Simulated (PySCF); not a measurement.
## A parent and its derivatives

Method used: TDDFT CAM-B3LYP/def2-SVPD, vertical, gas phase, core orbitals frozen in the response (PySCF). Geometries: GFN2-xTB; one conformer of each isolated species. Triplets are in the Tamm–Dancoff approximation.

Parent: `C=C[Si@H]([SiH3])Cl`, with lowest singlet excitation energy 6.30 eV, HOMO energy -9.19 eV, HOMO–LUMO gap 9.48 eV, mean static polarisability 93.3 au, lowest triplet energy 4.30 eV, S1–T1 gap 2.00 eV. Its spectrum: 197 nm (f 0.032); 187 nm (f 0.033); 179 nm (f 0.165); 176 nm (f 0.164); 173 nm (f 0.141).

Shifts from the parent:

```json
{"change": "H on Si replaced by Cl", "SMILES": "C=C[Si@@H](Cl)[SiH2]Cl", "Δ S1 (eV)": "-0.24", "Δ HOMO (eV)": "-0.19", "Δ gap (eV)": "-0.17", "Δ α (au)": "+9.9", "Δ T1 (eV)": "+0.03", "Δ S1−T1 (eV)": "-0.28"}
{"change": "H on Si replaced by OSiH3", "SMILES": "C=C[Si@H](Cl)[SiH2]O[SiH3]", "Δ S1 (eV)": "-0.44", "Δ HOMO (eV)": "+0.21", "Δ gap (eV)": "-0.47", "Δ α (au)": "+25.6", "Δ T1 (eV)": "-0.02", "Δ S1−T1 (eV)": "-0.42"}
{"change": "H on Si replaced by SSiH3", "SMILES": "C=C[Si@@H](Cl)[SiH2]S[SiH3]", "Δ S1 (eV)": "-0.82", "Δ HOMO (eV)": "+0.57", "Δ gap (eV)": "-0.88", "Δ α (au)": "+47.2", "Δ T1 (eV)": "-0.02", "Δ S1−T1 (eV)": "-0.80"}
{"change": "H on Si replaced by CN", "SMILES": "C=C[Si@@H](Cl)[SiH2]C#N", "Δ S1 (eV)": "-0.04", "Δ HOMO (eV)": "-0.41", "Δ gap (eV)": "-0.05", "Δ α (au)": "+11.0", "Δ T1 (eV)": "-0.05", "Δ S1−T1 (eV)": "+0.01"}
{"change": "H on Si replaced by NHSiH3", "SMILES": "C=C[Si@@H](Cl)[SiH2]N[SiH3]", "Δ S1 (eV)": "-0.63", "Δ HOMO (eV)": "+0.48", "Δ gap (eV)": "-0.57", "Δ α (au)": "+28.7", "Δ T1 (eV)": "+0.03", "Δ S1−T1 (eV)": "-0.66"}
{"change": "H on Si replaced by N=CH2", "SMILES": "C=C[Si@@H](Cl)[SiH2]N=C", "Δ S1 (eV)": "-2.34", "Δ HOMO (eV)": "+0.62", "Δ gap (eV)": "-0.97", "Δ α (au)": "+19.2", "Δ T1 (eV)": "-0.92", "Δ S1−T1 (eV)": "-1.42"}
{"change": "H on Si replaced by NH2", "SMILES": "C=C[Si@H](Cl)[SiH2]N", "Δ S1 (eV)": "-0.54", "Δ HOMO (eV)": "+0.42", "Δ gap (eV)": "-0.41", "Δ α (au)": "+6.3", "Δ T1 (eV)": "+0.02", "Δ S1−T1 (eV)": "-0.56"}
{"change": "H on Si replaced by OCH3", "SMILES": "C=C[Si@H](Cl)[SiH2]OC", "Δ S1 (eV)": "-0.14", "Δ HOMO (eV)": "+0.15", "Δ gap (eV)": "-0.19", "Δ α (au)": "+13.9", "Δ T1 (eV)": "-0.01", "Δ S1−T1 (eV)": "-0.13"}
```

Task: Predict the same shifts for this change: H on Si replaced by CHO (`C=C[Si@@H](Cl)[SiH2]C=O`).

Result: Δ lowest singlet excitation energy -3.01 eV, Δ HOMO energy +0.51 eV, Δ HOMO–LUMO gap -1.39 eV, Δ mean static polarisability +12.4 au, Δ lowest triplet energy -1.68 eV, Δ S1–T1 gap -1.33 eV. Spectrum: 3.29 eV (f 0.000); 5.92 eV (f 0.037); 5.99 eV (f 0.010); 6.33 eV (f 0.035); 6.46 eV (f 0.015). S1 falls most with H on Si replaced by CHO (-3.01 eV); all changes lower it. S1 is simply the lowest singlet of each species and needn't be the same kind of state throughout. Over these 9 changes the shifts of S1 and of the HOMO–LUMO gap correlate with r = 0.92.

Lowest levels of each derivative:
- `C=C[Si@@H](Cl)[SiH2]Cl`: 6.06 eV (f 0.018); 6.56 eV (f 0.001); 6.82 eV (f 0.091)
- `C=C[Si@H](Cl)[SiH2]O[SiH3]`: 5.86 eV (f 0.036); 6.45 eV (f 0.085); 6.81 eV (f 0.138)
- `C=C[Si@@H](Cl)[SiH2]S[SiH3]`: 5.49 eV (f 0.006); 6.20 eV (f 0.028); 6.29 eV (f 0.003)
- `C=C[Si@@H](Cl)[SiH2]C#N`: 6.27 eV (f 0.014); 6.48 eV (f 0.067); 6.75 eV (f 0.084)
- `C=C[Si@@H](Cl)[SiH2]N[SiH3]`: 5.67 eV (f 0.003); 6.11 eV (f 0.005); 6.52 eV (f 0.017)
- `C=C[Si@@H](Cl)[SiH2]N=C`: 3.96 eV (f 0.000); 5.76 eV (f 0.005); 6.13 eV (f 0.071)
- `C=C[Si@H](Cl)[SiH2]N`: 5.76 eV (f 0.007); 6.22 eV (f 0.003); 6.49 eV (f 0.060)
- `C=C[Si@@H](Cl)[SiH2]C=O`: 3.29 eV (f 0.000); 5.92 eV (f 0.037); 5.99 eV (f 0.010)
- `C=C[Si@H](Cl)[SiH2]OC`: 6.16 eV (f 0.063); 6.57 eV (f 0.043); 6.69 eV (f 0.003)

Time and hardware: 10 timed runs behind this (TDDFT CAM-B3LYP/def2-SVPD; inputs of 12 to 17 atoms) took 37 s to 2.2 min of wall time each (median 77 s), on one thread of various Arm Neoverse processors. The hosts were shared with other jobs.
